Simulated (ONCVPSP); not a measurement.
# How hard is this beryllium (Be) ONCV potential?

ONCVPSP 4.0.1 input, shortened (lines: element, Z, core and valence counts, functional; n l f; lmax; l rc ep ncon nbas qcut; lloc lpopt rc5 dvloc0; l nproj debl; icmod fcfact rcfact), PBE, scalar-relativistic:

```
  Be 4.00    1    1        4      upf
    1    0    2.00
    2    0    2.00
    2
    0    2.00    0.00    4    7    3.60
    1    1.60    0.20    3    7    6.20
    2    1.95    0.21    4    9    5.70
    4    5    1.20   -1.00
    0    1    3.00
    1    3    2.60
    2    1    2.50
    0    0.00    0.00
```

In the p channel the program set the typed energies aside and used 0.050, 2.650, 5.250 Ha.

Question: For each optimised wave give the share of its norm inside rc, the residual kinetic energy above qcut (Ha) and the cutoffs (Ha) for errors of 10, 1, 0.1 and 0.01 mHa per electron.

Answer:

```json
{"wave": "2s", "norm inside rc": "0.337", "residual KE": "2.8e-04", "10 mHa": "2.4", "1 mHa": "5.2", "0.1 mHa": "12.0", "0.01 mHa": "27.9"}
{"wave": "p projector 1", "norm inside rc": "0.336", "residual KE": "1.3e-05", "10 mHa": "7.4", "1 mHa": "12.2", "0.1 mHa": "16.0", "0.01 mHa": "20.9"}
{"wave": "p projector 2", "norm inside rc": "0.142", "residual KE": "3.6e-04", "10 mHa": "12.6", "1 mHa": "17.4", "0.1 mHa": "28.8", "0.01 mHa": "78.6"}
{"wave": "p projector 3", "norm inside rc": "0.134", "residual KE": "3.4e-03", "10 mHa": "15.9", "1 mHa": "22.1", "0.1 mHa": "38.0", "0.01 mHa": "79.2"}
{"wave": "d projector 1", "norm inside rc": "0.021", "residual KE": "5.5e-08", "10 mHa": "1.0", "1 mHa": "2.4", "0.1 mHa": "5.0", "0.01 mHa": "8.8"}
```

The occupied waves need 5.2 Ha and 12 Ha for 1 and 0.1 mHa. The cutoffs count occupied waves only; projector 3 of the p channel, the hardest unoccupied one, needs 22 Ha at the loose tolerance. 1 of 4 tests not solved or not reliable.

Timing: the ONCVPSP run behind this took 3.6 s of wall time on one thread (processor not recorded). The command was `oncvpsp.x < Be.dat > Be.out`.
